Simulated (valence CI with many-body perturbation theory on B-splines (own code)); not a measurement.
**Which ion has this spectrum?**

A relativistic CI+MBPT calculation for an atom or ion with 39 electrons gives these levels (cm⁻¹):

| J | Parity | E | g |
| --- | --- | --- | --- |
| 3/2 | even | 0 | 0.76 |
| 5/2 | even | 686937 | 1.06 |
| 3/2 | even | 712744 | 1.15 |
| 9/2 | even | 737068 | 1.02 |
| 7/2 | even | 739743 | 1.03 |
| 1/2 | even | 740210 | 1.77 |
| 5/2 | even | 857159 | 1.20 |
| 7/2 | even | 1415515 | 1.14 |
| 9/2 | even | 1442253 | 1.13 |
| 3/2 | even | 1462119 | 1.09 |
| 1/2 | even | 1477324 | 1.55 |
| 5/2 | even | 1477826 | 1.34 |
| 11/2 | even | 1487509 | 1.08 |
| 7/2 | even | 1527194 | 1.07 |

The energies are calculated, and their last digits are not significant.

Task: Which is it?
A. Fm61+
B. Bk58+
C. No63+
D. Es60+

Result: A. Fm61+, ground level (4d3/2^3) J=3/2.

Run time: the run behind this took 40 s of wall time on one thread of Intel Xeon at 2.3 GHz. The host was shared with other jobs.
